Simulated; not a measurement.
Reactions of `F[SiH2][SiH](F)S`.

Calculated with an electronic-structure code (gas phase, PBE0-D4/def2-TZVP geometries, no zero-point term in ΔE). CBS: MP2 limit from def2 TZ/QZ plus the TZ coupled-cluster correction, frozen cores. This one scheme is used for every species. DFT in def2-TZVPP. def2 core potentials past Kr. For I outer-core shells are correlated without core-valence functions, which leaves a few kJ/mol of doubt a bond. One conformer a species, not always the lowest.

```
                                               reaction  B2PLYP (eV)  CCSD(T)/CBS(def2) (eV)
       `F[SiH2][SiH](F)S` + H₂ → `F[SiH2][SiH2]F` + H₂S         0.48                    0.55
           `F[SiH2][SiH](F)S` → `F[SiH](F)S` + `[SiH2]`         2.03                    2.08
    `F[SiH2][SiH](F)S` + CH₄ → `C[SiH](F)[SiH2]F` + H₂S         0.72                    0.72
    `F[SiH2][SiH](F)S` + H₂O → `O[SiH](F)[SiH2]F` + H₂S        -0.45                   -0.37
    `F[SiH2][SiH](F)S` + H–F → `F[SiH2][SiH](F)F` + H₂S        -0.86                   -0.75
 `F[SiH2][SiH](F)S` + CH₃OH → `CO[SiH](F)S` + `F[SiH3]`        -1.35                   -1.31
             `F[SiH2][SiH](F)S` → `F[SiH2]F` + `[SiH]S`         1.29                    1.39
              `F[SiH2][SiH](F)S` → `F[Si]S` + `F[SiH3]`         1.24                    1.38
     `F[SiH2][SiH](F)S` + HI → `F[SiH](S)I` + `F[SiH3]`        -1.01                   -1.04
`F[SiH2][SiH](F)S` + `C=C` → `C=C[SiH](F)[SiH2]F` + H₂S         0.65                    0.65
```

Largest T1 diagnostic: 0.016, for `[SiH]S`.

Wall-clock times of runs on species here (2 to 12 atoms): PBE0-D4/def2-TZVPP single point (22 runs), 0.05 to 3.4 s each on 2 to 4 threads, plus one NVIDIA H100 GPU for one of the runs; PBE0-D4/def2-TZVP vibrational analysis (20 runs), 0.15 s to 2.4 min each on 2 to 4 threads. They ran on various AMD EPYC, Arm Neoverse and Intel Xeon processors (where recorded). Some hosts and some GPUs were shared with other jobs. The program was a development build.
